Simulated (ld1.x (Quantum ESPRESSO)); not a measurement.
Building the ultrasoft potential for titanium (Ti) (PBEsol, scalar-relativistic).

- Element: titanium (Ti)
- Generator: ld1.x (Quantum ESPRESSO) 7.5
- Type: ultrasoft
- Functional: PBEsol
- Relativity: scalar-relativistic
- Frozen core: [Ne]
- Valence charge: 12
- Reference configuration: 3s2 3p6 3d2 4s0 4p0 (charge +2)
- Partial waves: 3s (bound): rcut 1.30, rcutus 1.65 bohr; 4s (bound, empty): rcut 1.30, rcutus 1.65 bohr; 3p (bound): rcut 1.45, rcutus 1.55 bohr; 4p (bound, empty): rcut 1.45, rcutus 1.55 bohr; 3d (bound): rcut 1.30, rcutus 1.50 bohr; 3d channel at -0.4 Ry: rcut 1.30, rcutus 1.50 bohr
- Local potential: all-electron potential smoothed inside 1.20 bohr (lloc = -1)
- Core correction: none
- Augmentation charge: PSQ, inside the norm-conserving radii

Problem. Is the overlap operator S = 1 + Σ q|β⟩⟨β| positive definite (Bessel basis up to 400 Ry)?

Solution. No: its lowest eigenvalue is -0.088, in the p channel, so the generalised eigenproblem breaks down once the basis is large enough.

Problem. Tests: 3s2 3p6 3d2 4s2 4p0; 3s2 3p6 3d2 4s1 4p0; 3s2 3p6 3d1 4s0 4p0; 3s2 3p6 3d2 4s0 4p2; 3s2 3p6 3d2 4s1.5 4p0; 3s2 3p6 3d1 4s2 4p1; 3s1 3p6 3d2 4s2 4p0. Which has the largest error in its energy relative to the reference configuration, and how large is it?

Solution. 3s2 3p6 3d1 4s0 4p0, with -104 meV (all-electron minus pseudo) on +26.90 eV.

The ghost test of this file was not conclusive. Its overlap operator is not positive definite in a basis up to 400 Ry (lowest eigenvalue p -0.09), so the file is unfit for use: the generalised eigenproblem breaks down once the basis is large enough, and its test numbers describe a broken file.

Timing: the calculation behind this took 2.2 s of wall time on one thread (processor not recorded).
